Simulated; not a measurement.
trans-NiH2(CNMe)2 (C₄H₈N₂Ni), relaxed as a singlet with RKS PBE0-D4/def2-SVP, starting from the GFN2-xTB geometry. Force threshold 0.02 eV/Å.

The restricted singlet is unstable towards broken spin symmetry in Hartree–Fock (as tested in another run); at PBE0-D4/def2-SVP this wasn't settled. The relaxation made no stability test and no search for a lower SCF solution. No other spin state of charge 0 was run. Another isomer (singlet) lies 0.89 eV lower at PBE0-D4/def2-TZVP; other spin states weren't run for this one.

Start:

```xyz
15

C    -0.4105    0.2349   -1.6589
C    -1.0179    0.5779   -4.1167
C     0.4084   -0.2312    1.6594
C     1.0181   -0.5799    4.1159
N    -0.6854    0.3950   -2.7791
N     0.6859   -0.3908    2.7790
Ni   -0.0012    0.0012    0.0005
H     1.3020   -0.5703   -0.4010
H    -0.6393   -0.2596   -4.7064
H    -0.5634    1.5042   -4.4731
H    -2.1029    0.6424   -4.2221
H    -1.3027    0.5745    0.4046
H     0.6395   -1.5497    4.4441
H     0.5658    0.2082    4.7214
H     2.1037   -0.5569    4.2321
```

Task: Estimate the energy that the relaxation releases and the steps that it takes.

Result: 2.4 kcal/mol, in 4 steps; 13 s on 4 threads of Arm Neoverse V1 on a shared host. No frequencies were taken in this run, so the end may be a saddle point.

Task: Does the start keep its bonding?

Result: By distances, no bond broke or formed. The bond that changes most is C3–Ni7, from 1.72 to 1.78 Å (atoms count from 1).

Task: Predict the relaxed structure.

Result: 
```csv
atom,x (Å),y (Å),z (Å)
C1,-0.422,0.243,-1.709
C2,-1.035,0.588,-4.183
C3,0.421,-0.240,1.709
C4,1.034,-0.589,4.183
N5,-0.699,0.403,-2.835
N6,0.700,-0.400,2.835
Ni7,0.000,0.002,0.000
H8,1.327,-0.582,-0.409
H9,-0.660,-0.249,-4.792
H10,-0.584,1.519,-4.560
H11,-2.127,0.654,-4.306
H12,-1.327,0.585,0.410
H13,0.659,-1.563,4.531
H14,0.585,0.199,4.807
H15,2.127,-0.569,4.318
```
Bond lengths: 4 × C–N 1.17 to 1.40 Å; 2 × C–Ni 1.78 Å; 6 × C–H 1.10 Å; 2 × H–Ni 1.51 Å.
